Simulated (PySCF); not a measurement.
Predicted microwave data (PBE0-D3(BJ)/def2-SVP geometry optimisation, gas phase (PySCF 2.14.0)) for one isomer of C5H10Se:

* Rotational constants: A = 5168, B = 1222, C = 1052 MHz
* Dipole components: |μa| = 1.28 D, |μb| = 0.75 D, |μc| = 0.35 D
* Inertial defect: -30.82 u·Å²
* κ: -0.92

Question: Which candidate fits, each taken in the one conformer that was computed?
A. `[CH2:1]=[CH:2][CH2:3][Se:4][CH2:5][CH3:6]` with C1–C2–C3–Se4 108°, C2–C3–Se4–C5 73°, C3–Se4–C5–C6 -94°
B. `[SeH:1][CH2:2][CH:3]1[CH2:4][CH2:5][CH2:6]1` with H–Se1–C2–C3 63°, Se1–C2–C3–C4 67°
C. `[CH3:1][Se:2][C@@H:3]1[CH2:4][C@@H:5]1[CH3:6]` with C1–Se2–C3–C4 -68°
D. `[CH2:1]1[CH2:2][CH2:3][Se:4][CH2:5][CH2:6]1` with C6–C1–C2–C3 38°, C1–C2–C3–Se4 -71°, C2–C3–Se4–C5 31°, C3–Se4–C5–C6 32°
E. `[CH3:1][Se:2][CH2:3][CH:4]1[CH2:5][CH2:6]1` with C1–Se2–C3–C4 65°, Se2–C3–C4–C5 -162°
F. `[CH3:1][CH2:2][CH2:3][CH2:4][CH:5]=[Se:6]` with C1–C2–C3–C4 180°, C2–C3–C4–C5 178°, C3–C4–C5–Se6 121°

Answer: E. It is C[Se]CC1CC1, a near-prolate asymmetric top, point group C1. The candidates at the same level (rigid rotor, commonest isotopes):

```csv
SMILES,A (MHz),B (MHz),C (MHz),μa (D),μb (D),μc (D),Δ (u·Å²),point group,rotor
C[Se]CC1CC1,5168,1222,1052,1.28,0.75,0.35,-30.82,C1,near-prolate asymmetric top
CCCCC=[Se],11320,594.4,589.3,2.41,0.65,0.45,-37.26,C1,near-prolate asymmetric top
C=CC[Se]CC,3044,1526,1142,0.13,1.04,0.94,-54.78,C1,asymmetric top
[SeH]CC1CCC1,7098,960.6,897.8,1.28,0.68,0.46,-34.40,C1,near-prolate asymmetric top
C[Se][C@@H]1C[C@@H]1C,4394,1542,1280,0.42,1.30,0.08,-47.90,C1,asymmetric top
C1CC[Se]CC1,3944,1921,1429,1.82,0.00,0.00,-37.48,C2,asymmetric top
```

`CCCCC=[Se]` has A 119 % too high; `C1CC[Se]CC1` has B 57 % too high; `C[Se][C@@H]1C[C@@H]1C` has B 26 % too high; `[SeH]CC1CCC1` has A 37 % too high; `C=CC[Se]CC` has A 41 % too low. No structure here is proved a minimum.

Time and hardware: 6 timed runs behind this (PBE0-D3(BJ)/def2-SVP geometry optimisation; inputs of 16 atoms) took 38 to 91 s of wall time each (median 53 s), on one thread of Arm Neoverse V1 (where recorded). Some hosts were shared with other jobs.
